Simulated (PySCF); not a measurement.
## Telling isomers of C4H11NO2Si2 apart by NMR

Fast rotation and ring inversion assumed for equivalent nuclei, no solvent model, relativity neglected, single conformer. Structure optimised with GFN2-xTB; shielding tensors at PBE0/pcSseg-1 (GIAO); PySCF 2.14.

Scale: 1H, 13C vs TMS (reference shieldings calculated alike). Where no couplings were computed, multiplicities follow the n + 1 count of equivalent neighbours, and m marks all less simple cases (inequivalent or close neighbours, rings, F or P nearby). Acid and N–H amide carbonyl carbons lie up to 10 ppm further downfield in solution (hydrogen bonding). Shifts are as computed. Against solution values, carbons near 30 ppm lie about +3 ppm off and those near 130 ppm about +5 ppm. Of 1309 compounds with measured shifts, 239 miss one by over three times the rms of a fit or turn the order of signals round; such compounds aren't used in these exercises. OH and NH positions are gas-phase values without hydrogen bonding to other molecules.

(1) Tabulate the signals of `C[SiH2]O[SiH2]/N=C(\C)C=O`, `C=C([SiH2]N)C(=O)CO[SiH3]`, `O=C(O)/C=C/CN([SiH3])[SiH3]`, `C/C(CC=O)=N\[SiH2]O[SiH3]` and their relative energies.

(2) What is the quickest way to tell C[SiH2]O[SiH2]/N=C(\C)C=O from O=C(O)/C=C/CN([SiH3])[SiH3]?

(3) What is the quickest way to tell C=C([SiH2]N)C(=O)CO[SiH3] from C/C(CC=O)=N\[SiH2]O[SiH3]?

(4) What is the quickest way to tell C=C([SiH2]N)C(=O)CO[SiH3] from O=C(O)/C=C/CN([SiH3])[SiH3]?

Answers

(1) 
```json
{"SMILES": "C[SiH2]O[SiH2]/N=C(\\C)C=O", "carbon types": "1×C 1×CH 2×CH3", "δC": "199.6, 179.4, 25.0, 0.1", "δH": "9.20 (s, 1H), 5.59 (s, 2H), 5.29 (q, 2H), 2.23 (s, 3H), 0.38 (t, 3H)", "E rel. (kcal/mol)": "0.0"}
{"SMILES": "C=C([SiH2]N)C(=O)CO[SiH3]", "carbon types": "2×C 2×CH2", "δC": "214.4, 162.7, 140.9, 73.7", "δH": "6.67 (br s, 1H), 6.27 (br s, 1H), 4.91 (s, 2H), 4.90 (s, 3H), 4.32 (s, 2H), 0.35 (br s, 2H)", "E rel. (kcal/mol)": "44.6"}
{"SMILES": "O=C(O)/C=C/CN([SiH3])[SiH3]", "carbon types": "1×C 2×CH 1×CH2", "δC": "170.8, 158.7, 125.5, 56.7", "δH": "7.45 (m, 1H), 6.08 (br s, 1H), 5.97 (d, 1H), 4.74 (s, 6H), 3.80 (d, 2H)", "E rel. (kcal/mol)": "37.0"}
{"SMILES": "C/C(CC=O)=N\\[SiH2]O[SiH3]", "carbon types": "1×C 1×CH 1×CH2 1×CH3", "δC": "202.3, 177.3, 67.7, 29.1", "δH": "9.94 (t, 1H), 5.35 (s, 2H), 5.23 (s, 3H), 3.56 (d, 2H), 2.12 (s, 3H)", "E rel. (kcal/mol)": "11.2"}
```

Energies are electronic energies at PBE0/pcSseg-1 on these geometries, without zero-point or thermal terms, each for the one conformer computed, which needn't be the lowest.

(2) Both give the same number of carbon signals, but DEPT or the intensities differ. The first has a methyl carbon (CH3) at 25.0 ppm, the second an α carbon of a C=C–C=O unit (CH) at 125.5 ppm. Their most deshielded carbons lie at 199.6 and 170.8 ppm. In the proton spectra the most deshielded non-exchanging signals are 9.20 (s, 1H) and 7.45 (m, 1H).

(3) Both give the same number of carbon signals, but DEPT or the intensities differ. The first has a β carbon of a C=C–C=O unit (CH2) at 140.9 ppm, the second an aldehyde carbonyl carbon (CH) at 202.3 ppm. Their most deshielded carbons lie at 214.4 and 202.3 ppm. In the proton spectra the most deshielded non-exchanging signals are 6.67 (br s, 1H) and 9.94 (t, 1H).

(4) Both give the same number of carbon signals, but DEPT or the intensities differ. The first has a β carbon of a C=C–C=O unit (CH2) at 140.9 ppm, the second a β carbon of a C=C–C=O unit (CH) at 158.7 ppm. Their most deshielded carbons lie at 214.4 and 170.8 ppm. In the proton spectra the most deshielded non-exchanging signals are 6.67 (br s, 1H) and 7.45 (m, 1H).

Cost: 4 timed runs behind this (PBE0/pcSseg-1 NMR shielding; inputs of 20 atoms) took 83 to 93 s of wall time each, on one thread of Arm Neoverse N1. The hosts were shared, so the times are rough.
